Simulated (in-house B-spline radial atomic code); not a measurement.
Ionisation energies along the 53-electron series, configuration [Kr] 4d10 4f7, as differences of self-consistent energies. Dirac energy differences include first-order Breit, QED and recoil terms. NIST's values go from ground level to ground level; the uncertainty of those that are theory runs from under 0.1 % in few-electron ions to several per cent in heavy many-electron ones. Computed with a B-spline radial code for spherical atoms: Dirac-Hartree-Fock, average of the configuration, finite nuclei.

For ions that NIST doesn't list, the configuration is carried over from the isoelectronic series.

```json
{"ion": "Db52+", "configuration after": "[Kr] 4d10 4f6", "ionisation energy (eV)": "2958.4", "IE/(q+1)² (eV)": "1.0532", "Breit and QED recoil part (eV)": "-0.90346"}
{"ion": "Sg53+", "configuration after": "[Kr] 4d10 4f6", "ionisation energy (eV)": "3062.3", "IE/(q+1)² (eV)": "1.0502", "Breit and QED recoil part (eV)": "-0.96953"}
{"ion": "Bh54+", "configuration after": "[Kr] 4d10 4f6", "ionisation energy (eV)": "?", "IE/(q+1)² (eV)": "?", "Breit and QED recoil part (eV)": "?"}
{"ion": "Hs55+", "configuration after": "[Kr] 4d10 4f6", "ionisation energy (eV)": "?", "IE/(q+1)² (eV)": "?", "Breit and QED recoil part (eV)": "?"}
{"ion": "Mt56+", "configuration after": "[Kr] 4d10 4f6", "ionisation energy (eV)": "3384.2", "IE/(q+1)² (eV)": "1.0416", "Breit and QED recoil part (eV)": "-1.1839"}
{"ion": "Ds57+", "configuration after": "[Kr] 4d10 4f6", "ionisation energy (eV)": "3494.9", "IE/(q+1)² (eV)": "1.0389", "Breit and QED recoil part (eV)": "-1.2609"}
{"ion": "Rg58+", "configuration after": "[Kr] 4d10 4f6", "ionisation energy (eV)": "3607.2", "IE/(q+1)² (eV)": "1.0363", "Breit and QED recoil part (eV)": "-1.3408"}
{"ion": "Cn59+", "configuration after": "[Kr] 4d10 4f6", "ionisation energy (eV)": "?", "IE/(q+1)² (eV)": "?", "Breit and QED recoil part (eV)": "?"}
{"ion": "Fl61+", "configuration after": "[Kr] 4d10 4f6", "ionisation energy (eV)": "3954.6", "IE/(q+1)² (eV)": "1.0288", "Breit and QED recoil part (eV)": "-1.5991"}
{"ion": "Mc62+", "configuration after": "[Kr] 4d10 4f6", "ionisation energy (eV)": "4073.8", "IE/(q+1)² (eV)": "1.0264", "Breit and QED recoil part (eV)": "-1.6917"}
{"ion": "Lv63+", "configuration after": "[Kr] 4d10 4f6", "ionisation energy (eV)": "4194.7", "IE/(q+1)² (eV)": "1.0241", "Breit and QED recoil part (eV)": "-1.7877"}
{"ion": "Ts64+", "configuration after": "[Kr] 4d10 4f6", "ionisation energy (eV)": "4317.3", "IE/(q+1)² (eV)": "1.0219", "Breit and QED recoil part (eV)": "-1.8872"}
{"ion": "Og65+", "configuration after": "[Kr] 4d10 4f6", "ionisation energy (eV)": "4441.6", "IE/(q+1)² (eV)": "1.0197", "Breit and QED recoil part (eV)": "-1.9903"}
```

Q: Fill in the row of Bh54+.

A: ionisation energy (eV): 3167.9; IE/(q+1)² (eV): 1.0472; Breit and QED recoil part (eV): -1.0383.

Q: Fill in the row of Hs55+.

A: ionisation energy (eV): 3275.2; IE/(q+1)² (eV): 1.0444; Breit and QED recoil part (eV): -1.1097.

Q: Fill in the row of Cn59+.

A: ionisation energy (eV): 3721.3; IE/(q+1)² (eV): 1.0337; Breit and QED recoil part (eV): -1.4238.

Time and hardware: 26 timed runs behind this took 0.51 to 1.5 s of wall time each (median 0.86 s), on one thread (processor not recorded).
